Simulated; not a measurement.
`BCC(N)(F)F`, relaxed with RKS PBE-D4/def2-SVP from a rough embedded geometry. The force threshold is 0.03 eV/Å; the program also tests the step.

Total charge 0; spin multiplicity 1.

Start:

```xyz
12

B    -0.397    1.684    0.774
C     0.318    0.324    0.487
C    -0.322   -0.473   -0.675
N     0.384   -1.769   -0.777
F    -0.279    0.250   -1.819
F    -1.658   -0.779   -0.342
H    -1.583    1.703    1.067
H     0.121    2.723    0.643
H     1.363    0.498    0.240
H     0.283   -0.283    1.432
H     1.397   -1.559   -1.088
H     0.373   -2.321    0.057
```

| step | energy (eV) | largest force (eV/Å) | largest move (Å) |
| --- | --- | --- | --- |
| 1 | -9752.7152 | 3.700 | 0.000 |
| 2 | -9753.0670 | 1.342 | 0.149 |
| 3 | -9753.1224 | 0.714 | 0.074 |
| 4 | -9753.1468 | 0.545 | 0.200 |
| 5 | -9753.1636 | 0.277 | 0.131 |
| 6 | -9753.1750 | 0.154 | 0.200 |
| 7 | -9753.1842 | 0.075 | 0.152 |
| 8 (rejected) | -9753.1485 | 1.021 | 0.109 |
| 9 | -9753.1867 | 0.037 | 0.055 |
| 10 | -9753.1885 | 0.086 | 0.099 |
| 11 (rejected) | -9753.1870 | 0.216 | 0.033 |
| 12 | -9753.1892 | 0.039 | 0.016 |
| 13 | -9753.1894 | 0.042 | 0.031 |
| 14 | -9753.1898 | 0.015 | 0.041 |
| 15 | -9753.1900 | 0.014 | 0.034 |

End:

```xyz
12

B    -0.433    1.736    0.726
C     0.325    0.396    0.441
C    -0.315   -0.574   -0.555
N     0.346   -1.810   -0.837
F    -0.452    0.090   -1.755
F    -1.576   -0.880   -0.098
H    -1.555    1.945    0.309
H     0.111    2.581    1.414
H     1.376    0.610    0.144
H     0.426   -0.109    1.433
H     1.271   -1.634   -1.246
H     0.475   -2.352    0.025
```

It took 14 s on 4 threads of an AMD EPYC 9R14 on a shared host, with 0.17 GiB of host memory at the peak.
